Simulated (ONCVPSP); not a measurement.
erbium ONCV: all-electron and pseudo phase curves

erbium (Er), optimised norm-conserving Vanderbilt (ONCV), made with ONCVPSP 4.0.1 (LDA (Perdew-Wang 92), fully relativistic). Core [Kr] 4d10, reference 4f12 5s2 5p6 6s2. Waves: 5s+6s: rc 2.10 bohr, ncon 4, nbas 7, qcut 6.2 1/bohr, 2 projectors; 5p: rc 2.40 bohr, ncon 4, nbas 7, qcut 5.9 1/bohr, 2 projectors, debl 0.6 Ha; d scattering state at 0.05 Ha: rc 2.15 bohr, ncon 4, nbas 9, qcut 4 1/bohr, 1 projector; 4f: rc 0.95 bohr, ncon 4, nbas 9, qcut 17.5 1/bohr, 1 projector. Local part: polynomial inside 0.95 bohr (lpopt 5, dvloc0 4 Ha). Core correction: Teter function, fcfact 5.25, rcfact 1.5.

Open shells are filled in proportion to 2j + 1.

In the p channel the program set the typed energies aside and used -0.918, 0.250 Ha (j = l + 1/2; the other j can differ).

The phase is arctan(r·R′/R) of the radial function R(r), unwrapped; energies in Ha, scanned from -3 to 5 Ha. A pole is an energy at which the radial function vanishes at the test radius. The pseudo phase is shifted by a multiple of π to meet the all-electron one at the reference energy, and phase errors are pseudo minus all-electron; the curves can meet again beyond the range given. Levels narrower than the energy grid can be missing from the lists of poles. Where the grid stepped over a known ghost or core level, its pole and its step of π were put in at the level’s energy.

```json
{"channel": "s", "radius (bohr)": "2.13", "reference energy (Ha)": "-0.15", "poles, all-electron": "-1.69, 3.97", "poles, pseudo": "-2.52, -1.69, 3.94", "unbroken range about the reference energy with phases within 0.05 rad": "above -2.5", "phase error 1 Ha above the reference energy (rad)": "+0.000"}
{"channel": "p3/2", "radius (bohr)": "2.44", "reference energy (Ha)": "-0.92", "poles, all-electron": "-0.69, 3.39", "poles, pseudo": "-0.69, 3.00, 4.00", "unbroken range about the reference energy with phases within 0.05 rad": "below 3.1", "phase error 1 Ha above the reference energy (rad)": "-0.000"}
{"channel": "p1/2", "radius (bohr)": "2.44", "reference energy (Ha)": "-1.12", "poles, all-electron": "-0.96, 3.05", "poles, pseudo": "-0.96, 2.92, 4.52", "unbroken range about the reference energy with phases within 0.05 rad": "below 3.5", "phase error 1 Ha above the reference energy (rad)": "-0.000"}
{"channel": "d5/2", "radius (bohr)": "2.18", "reference energy (Ha)": "0.05", "poles, all-electron": "1.15", "poles, pseudo": "1.14, 4.95", "unbroken range about the reference energy with phases within 0.05 rad": "below 2.3", "phase error 1 Ha above the reference energy (rad)": "-0.003"}
{"channel": "d3/2", "radius (bohr)": "2.18", "reference energy (Ha)": "0.05", "poles, all-electron": "1.08", "poles, pseudo": "1.08", "unbroken range about the reference energy with phases within 0.05 rad": "below 2.5", "phase error 1 Ha above the reference energy (rad)": "-0.001"}
{"channel": "f7/2", "radius (bohr)": "0.96", "reference energy (Ha)": "-0.11", "poles, all-electron": "1.85", "poles, pseudo": "2.00", "unbroken range about the reference energy with phases within 0.05 rad": "below 3.6", "phase error 1 Ha above the reference energy (rad)": "+0.006"}
{"channel": "f5/2", "radius (bohr)": "0.96", "reference energy (Ha)": "-0.15", "poles, all-electron": "1.76", "poles, pseudo": "1.90", "unbroken range about the reference energy with phases within 0.05 rad": "below 3.5", "phase error 1 Ha above the reference energy (rad)": "+0.006"}
```

Note: ghosts flagged at negative energy: s at -68.6 eV; GHOST(+) flagged for p3/2 at 86.1 eV, p1/2 at 111.3 eV. A true bound ghost makes a file unfit for plane-wave use.

Phases in the d3/2 channel:

| E (Ha) | all-electron | pseudo |
| --- | --- | --- |
| -2.98 | 1.327 | 1.327 |
| -2.54 | 1.299 | 1.299 |
| -2.10 | 1.258 | 1.258 |
| -1.66 | 1.195 | 1.195 |
| -1.22 | 1.082 | 1.082 |
| -0.78 | 0.818 | 0.817 |
| -0.34 | -0.033 | -0.034 |
| 0.10 | -1.058 | -1.058 |
| 0.54 | -1.396 | -1.397 |
| 0.98 | -1.545 | -1.546 |
| 1.42 | -1.647 | -1.649 |
| 1.86 | -1.747 | -1.755 |
| 2.30 | -1.895 | -1.923 |
| 2.74 | -2.239 | -2.393 |
| 3.18 | -3.341 | -3.765 |
| 3.62 | -4.178 | -4.343 |
| 4.06 | -4.425 | -4.521 |
| 4.50 | -4.533 | -4.612 |
| 4.94 | -4.595 | -4.677 |

Time and hardware: the ONCVPSP run behind this took 9.1 s on one thread (processor not recorded).
